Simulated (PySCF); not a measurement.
Screening by computed properties: pick the candidate that meets the target.

Each SMILES stands for a single optimised conformer of the isolated species, non-relativistic unless stated; the electronic structure was computed with PySCF and density fitting.

Dipoles, sizes and rotational constants follow the conformer. The torsions of the flexible species, by atom-mapped SMILES:
- `[CH3:1][O:2][c:3]1[cH:4][cH:5][cH:6][cH:7][c:8]1[CH2:9][OH:10]`: C1–O2–C3–C4 4°, C7–C8–C9–O10 122°, H–O10–C9–C8 57°
- `[CH2:1]=[C:2]([c:3]1[cH:4][cH:5][cH:6][cH:7][cH:8]1)[C:9]([F:10])([F:11])[F:12]`: C1–C2–C3–C4 -37°, C1–C2–C9–F10 144°
- `[O:1]=[C:2]1[CH:3]=[C:4]([CH:5]2[CH2:6][CH2:7][CH2:8]2)[CH2:9][O:10]1`: C3–C4–C5–C6 13°
- `[CH3:1][C:2]([F:3])([F:4])[Si@@H:5]([SH:6])[CH:7]1[CH2:8][CH2:9]1`: C1–C2–Si5–S6 68°, C2–Si5–C7–C8 168°, H–S6–Si5–C2 40°
- `[CH2:1]=[CH:2][Si@@H:3]([SH:4])[O:5][CH:6]([CH3:7])[CH3:8]`: C1–C2–Si3–S4 71°, C2–Si3–O5–C6 -159°, Si3–O5–C6–C7 -125°, H–S4–Si3–C2 -48°
- `[CH2:1]=[CH:2][O:3][C:4](=[CH2:5])[CH:6]([F:7])[F:8]`: C1–C2–O3–C4 -16°, C2–O3–C4–C5 133°, O3–C4–C6–F7 121°

The conformers of `[SiH3][C@@H]1CCCC[P@@H]1=S` aren't listed.

Task: Wanted: HOMO–LUMO gap between 6 eV and 7.3 eV (PBE0/pcSseg-1) and HOMO energy below -7 eV (PBE0/pcSseg-1), at GFN2-xTB geometries. Which candidate meets both?
A. `CC(F)(F)[Si@@H](S)C1CC1`
B. `[SiH3][C@@H]1CCCC[P@@H]1=S`
C. `O=C1C=C(C2CCC2)CO1`
D. `c1cc(OC)c(CO)cc1`
E. `c1ccc(C(=C)C(F)(F)F)cc1`

Result: C. Computed values:
| species | HOMO–LUMO gap | HOMO energy |
| --- | --- | --- |
| c1ccc(C(=C)C(F)(F)F)cc1 | 5.83 eV | -7.24 eV |
| c1cc(OC)c(CO)cc1 | 6.37 eV | -6.65 eV |
| O=C1C=C(C2CCC2)CO1 | 6.65 eV | -7.78 eV |
| [SiH3][C@@H]1CCCC[P@@H]1=S | 6.94 eV | -6.46 eV |
| CC(F)(F)[Si@@H](S)C1CC1 | 7.72 eV | -7.55 eV |

Task: Wanted: dipole moment between 1.3 D and 3 D (PBE0/pcSseg-1) and smallest rotational constant above 0.6 GHz (GFN2-xTB), at GFN2-xTB geometries. Which candidate meets both?
A. `C=COC(=C)C(F)F`
B. `C=C(c1ccccc1)C(F)(F)F`
C. `C=C[Si@@H](S)OC(C)C`
D. `COc1ccccc1CO`

Result: A. Computed values:
```
              species  dipole moment  smallest rotational constant
  C=C[Si@@H](S)OC(C)C         0.95 D                     0.691 GHz
       C=COC(=C)C(F)F         1.59 D                     1.312 GHz
C=C(c1ccccc1)C(F)(F)F         2.56 D                     0.537 GHz
         COc1ccccc1CO         3.16 D                     0.792 GHz
```

Cost: 7 timed runs behind this (PBE0/pcSseg-1 NMR shielding; inputs of 14 to 21 atoms) took 14 s to 2.2 min of wall time each (median 55 s), on one thread of Arm Neoverse V1 or Intel Xeon at 2.5 GHz (where recorded). Some hosts were shared with other jobs.
